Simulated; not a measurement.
Two isomers of C2H6BN: A = `[BH3-]C#[N+]C`, B = `BN=CC`.

Computed with an electronic-structure code on PBE0-D4/def2-TZVP structures; ΔE is electronic, products minus reactants. CCSD(T)/CBS is the MP2 limit (def2-TZVPP, def2-QZVPP) plus CCSD(T) − MP2 in def2-TZVPP, frozen cores. DFT in def2-TZVPP.

A:

```xyz
10

B    -0.574    1.871    0.677
C    -0.150    0.484    0.175
N     0.170   -0.560   -0.203
C     0.562   -1.830   -0.663
H    -1.651    2.098    0.169
H    -0.637    1.785    1.885
H     0.288    2.640    0.308
H    -0.180   -2.211   -1.366
H     1.528   -1.758   -1.164
H     0.644   -2.518    0.180
```

B:

```xyz
10

B     0.6148    1.9691    0.3468
N    -0.0703    0.8401    0.0580
C    -0.6854   -0.2073   -0.2047
C    -0.0857   -1.5742   -0.1668
H     1.1813    2.5449   -0.5382
H     0.6339    2.3614    1.4787
H    -1.7440   -0.1492   -0.4871
H    -0.1702   -2.0469   -1.1501
H     0.9622   -1.5324    0.1269
H    -0.6368   -2.2057    0.5365
```

(1) Which isomer does CCSD(T)/CBS put lower? Give the gap. (Estimate.)

(2) Give E(B) − E(A) in kcal/mol with ωB97M-V, LDA (SPW92), r2SCAN-D4, MP2/def2-TZVPP, PBE-D4, B2PLYP, HF/def2-TZVPP. (An estimate is asked.)

(3) Does the order hold for the free energy at 298.15 K (harmonic terms from PBE0-D4)? (Estimate.)

Largest T1 diagnostic: 0.015.

## Answers

(1) Computed: B, by 28.3 kcal/mol.

(2) The calculation gave: ωB97M-V -27.2, LDA (SPW92) -26.3, r2SCAN-D4 -26.7, MP2/def2-TZVPP -26.3, PBE-D4 -26.1, B2PLYP -27.2, HF/def2-TZVPP -29.1. None reverses the order clearly.

(3) The calculation gave: Yes: G(B) − G(A) = -26.2 kcal/mol. Modes under 60 cm⁻¹, often nearly free rotors, make the harmonic entropy too high.

In def2-TZVPP, CCSD(T) changes the Hartree–Fock value by +1.6 kcal/mol (the triples alone add +0.5 kcal/mol) and MP2 changes it by +2.8 kcal/mol. From PBE to PBE0 (25 % exact exchange), in def2-TZVPP and without D4, E(B) − E(A) moves by −1.2 kcal/mol.

Wall times of runs on species here (10 atoms): PBE0-D4/def2-TZVPP single point (2 runs), 1.4 to 2 s each; r2SCAN-D4/def2-TZVPP single point (2 runs), 2.4 to 4 s each; B97M-V/def2-TZVPP single point (2 runs), 4.7 to 7.5 s each; MP2/def2-QZVPP single point (2 runs), 11 to 16 s each; PBE0-D4/def2-TZVP relaxation (2 runs), 18 to 43 s each; PBE0-D4/def2-TZVP vibrational analysis (2 runs), 62 s to 1.7 min each. They ran on 2 to 4 threads of Arm Neoverse V1 or Arm Neoverse V2. The hosts were shared with other jobs. The program was a development build.
